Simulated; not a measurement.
Reactions of `[F][Al]([F])[SeH]`.

Gas-phase electronic energies from the program, PBE0-D4/def2-TZVP geometries. CCSD(T)/CBS is the MP2 limit (def2-TZVPP, def2-QZVPP) plus CCSD(T) − MP2 in def2-TZVPP, frozen cores. This one scheme is used for every species. For Ge, Se outer-core shells are correlated without core-valence functions, which leaves a few kJ/mol of doubt a bond. Scalar relativity is left out up to krypton. One conformer a species, not always the lowest. Close contacts that the SMILES don't draw, and that count in the energies: H···Al 1.92 Å in `B[S][Al]([F])[F]`.

Q: Order these by ΔE at CCSD(T)/CBS, lowest first. (Estimate.)
A. `[F][Al]([F])[SeH]` + `CC(C)N` → `CC(C)[NH][Al]([F])[F]` + H₂Se
B. `[F][Al]([F])[SeH]` + `O[SiH3]` → `[F][Al]([F])[O][SiH3]` + H₂Se
C. `[F][Al]([F])[SeH]` + `[CH3][GeH]([CH3])[Cl]` → `[CH3][Ge]([CH3])([Cl])[SeH]` + `[F][AlH][F]`
D. `[F][Al]([F])[SeH]` + H₂O → `[OH][Al]([F])[F]` + H₂Se
E. `[F][Al]([F])[SeH]` + `OPO` → `OP(O)[SeH]` + `[F][AlH][F]`
F. `[F][Al]([F])[SeH]` + `BS` → `B[S][Al]([F])[F]` + H₂Se
G. `[F][Al]([F])[SeH]` + `C=O` → `O=C[SeH]` + `[F][AlH][F]`

A: B (-36.7 kJ/mol), D (-11.4 kJ/mol), F (+9.9 kJ/mol), A (+29.0 kJ/mol), C (+45.0 kJ/mol), E (+87.1 kJ/mol), G (+116.9 kJ/mol).

Largest T1 diagnostic: 0.015, for `C=O`.

Wall times of runs on species here: PBE0-D4/def2-TZVP vibrational analysis (15 runs), 0.8 s to 2.3 min each. They ran on 2 to 4 threads of various AMD EPYC, Arm Neoverse and Intel Xeon processors (where recorded). Some shared hosts; development build.
